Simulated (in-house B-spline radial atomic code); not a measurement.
# Ionising Fr6+ with different functionals

Computed with a radial B-spline atomic code at the basis-set limit: scalar-relativistic (spin-free X2C) Hamiltonian, Fermi nucleus of rms radius 5.6951 fm, spin-polarised at highest spin, spherical fractional occupations for the functionals, and exact exchange of hybrids averaged over the configuration. The ionisation energy is the difference of two self-consistent energies, [Xe] 4f14 5d10 6s2 6p1 → [Xe] 4f14 5d10 6s2, without Breit or QED terms; ε is the level of the shell that loses the electron (its least bound occupied spin orbital). There is no spin-orbit coupling in this Hamiltonian.

```
   method                    rung  ΔSCF (eV)  -ε(6p) (eV)
     PBE0           global hybrid      75.88        71.78
    B3LYP           global hybrid      76.16        71.66
    TPSSh           global hybrid      75.61        70.75
BHandHLYP           global hybrid      75.96        73.18
  r2SCAN0           global hybrid      75.70        71.85
    B97-1           global hybrid      75.70        71.33
    HSE06  range-separated hybrid          ?            ?
    wB97X  range-separated hybrid      75.66        74.12
CAM-B3LYP  range-separated hybrid          ?            ?
  LC-wPBE  range-separated hybrid      76.02        74.88
```

(1) What does CAM-B3LYP give?

(2) What does HSE06 give?

(3) Among the functionals, which spreads more, the ΔSCF values or the orbital energies?

(4) How do they compare with the NIST value?

## Answers

(1) ΔSCF 76.23 eV, and -ε(6p) = 73.47 eV.

(2) ΔSCF 75.90 eV, and -ε(6p) = 71.36 eV.

(3) The orbital energies: ΔSCF values span about 0.62 eV and the orbital energies 4.13 eV; here energy differences depend much less on the functional than eigenvalues do.

(4) NIST lists 80 eV ± 2 (tabulated theory, ground level to ground level). Errors run from -4.39 to -3.77 eV. The correlated functionals all miss on the same side by more than they spread, so the cause is common to them (spin-orbit coupling, Breit-QED terms, multiplet and fine-structure energies, or a listed next ion that isn't the cheapest removal here) and closeness doesn't rank the functionals.

Run times: 10 timed runs behind this took 0.93 to 3.6 s of wall time each (median 1.2 s), on one thread (processor not recorded).
